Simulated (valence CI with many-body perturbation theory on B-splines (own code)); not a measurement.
# Mc43+: what the settings do

Calculated by relativistic CI+MBPT: four valence electrons over a frozen Dirac-Fock core [Xe] 4f14, radial functions for each j: 6 s, 6 p, 5 d, 5 f, 1 g, with the one-electron correlation potential Σ1 (screened to all orders), the two-electron term Σ2, the three-electron term Σ3, Breit, model QED; selected single and double excitations, second order for the rest, scaled by the run's own slope (own B-spline code, finite nucleus).

The last digits are not significant, and no measured levels were compared; by estimate large intervals hold to a few tenths of a per cent, small ones and those within an open d or f shell to about a per cent. The list stops below the first excitations out of the core. Only levels of the ground parity were solved; by the run's estimate the other parity begins above the list, which can be wrong where configurations are misplaced. The start configuration was taken from a lighter ion of the sequence.

The reference run has the lowest level (5d3/2^4) J=0 and an ionisation energy of 1682.88 eV. Its largest variational space holds 8304 state functions.

Levels are named by their leading jj configuration (3d3/2^4 stands for four electrons in 3d with j = 3/2), which in mixed levels can hold well under half, so a name can repeat and another be missing. Letters in brackets count levels of one name in rising energy.

Changed runs:
A. highest l in the core sums 6 → 7
B. averaging of valence orbitals over low configurations on → off
C. box radius (bohr) 4.2829 → 4.84
D. closed core [Xe] 4f14 → [Xe] 4f14 5d1 (bad on purpose)

Excitation energies of the reference run in cm⁻¹, and shifts in cm⁻¹:

```tsv
Level	Reference	A	B	C
(5d3/2^3 5d5/2) J=1	355118	+3.5	+19	-0.1
(5d3/2^3 5d5/2) J=4	391480	-17	+18	-0.2
(5d3/2^3 5d5/2) J=2	399759	+2.7	+15	-0.3
(5d3/2^3 5d5/2) J=3	407680	+1.8	+14	-0.3
(5d3/2^2 5d5/2^2) J=2 [a]	733372	-5.1	+32	-0.2
(5d3/2^2 5d5/2^2) J=0 [a]	735512	-12	+30	-0.1
(5d3/2^2 5d5/2^2) J=4 [a]	746287	-18	+34	-0.2
(5d3/2^2 5d5/2^2) J=3 [a]	749190	-3.0	+34	-0.3
(5d3/2^2 5d5/2^2) J=5	761887	-25	+36	-0.3
(5d3/2^2 5d5/2^2) J=6	772921	-40	+37	-0.4
(5d3/2^2 5d5/2^2) J=1	774043	-5.3	+28	-0.3
(5d3/2^2 5d5/2^2) J=3 [b]	781027	-13	+29	-0.4
Ionisation energy (eV)	1682.88	-0.02	+0.006	-0.00043
```

Run D: It gave no result: the perturbation theory needs a core of closed shells. The program said: "the core must hold closed shells only".

Timing: 4 of the runs behind this needed 47 to 52 s of wall time each, on one thread of Arm Neoverse V2. The hosts were shared, so the times are rough.
